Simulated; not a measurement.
Start from `O=C=[N][AlH2]` and change one element to get `O=C=[N][InH2]`.

PBE0-D4/def2-TZVP geometries, multiplicity 1.

Elements past krypton have def2 core potentials.

```json
{"property": "HOMO–LUMO gap (PBE/def2-TZVPP) / eV", "`O=C=[N][AlH2]`": "4.53"}
{"property": "HOMO–LUMO gap (PBE0/def2-TZVPP) / eV", "`O=C=[N][AlH2]`": "6.62"}
{"property": "HOMO energy (B3LYP/def2-TZVPP) / eV", "`O=C=[N][AlH2]`": "-8.14"}
{"property": "HOMO energy (PBE0/def2-TZVPP) / eV", "`O=C=[N][AlH2]`": "-8.35"}
{"property": "HOMO energy (PBE/def2-TZVPP) / eV", "`O=C=[N][AlH2]`": "-7.02"}
{"property": "HOMO–LUMO gap (B3LYP/def2-TZVPP) / eV", "`O=C=[N][AlH2]`": "6.19"}
```

Problem. Give the same properties after the change, and the shifts. (Best estimate.)

Solution. Computed: 
```tsv
property	`O=C=[N][InH2]`	shift
HOMO–LUMO gap (PBE/def2-TZVPP) / eV	3.86	-0.67
HOMO–LUMO gap (PBE0/def2-TZVPP) / eV	5.88	-0.74
HOMO energy (B3LYP/def2-TZVPP) / eV	-7.76	0.38
HOMO energy (PBE0/def2-TZVPP) / eV	-7.99	0.36
HOMO energy (PBE/def2-TZVPP) / eV	-6.67	0.35
HOMO–LUMO gap (B3LYP/def2-TZVPP) / eV	5.37	-0.82
```

With PBE0 the HOMO rises by 0.36 eV and the LUMO falls by 0.37 eV, so the gap narrows by about 0.73 eV. PBE moves the HOMO by 0.35 eV and ωB97M-V by 0.35 eV.

B3LYP here is the variant with VWN-RPA as its local correlation; programs differ in this.

Wall-clock times of runs on species here (6 atoms): PBE0-D4/def2-TZVPP single point (2 runs), 0.8 to 1.4 s each; B97M-V/def2-TZVPP single point (2 runs), 1.7 to 3.6 s each; PBE0-D4/def2-TZVP relaxation (2 runs), 9 to 21 s each; PBE0-D4/def2-TZVP vibrational analysis (2 runs), 26 to 50 s each. They ran on 2 to 4 threads of AMD EPYC 7R13 or Intel Xeon 6975P-C. The hosts were shared, and the program was a development build.
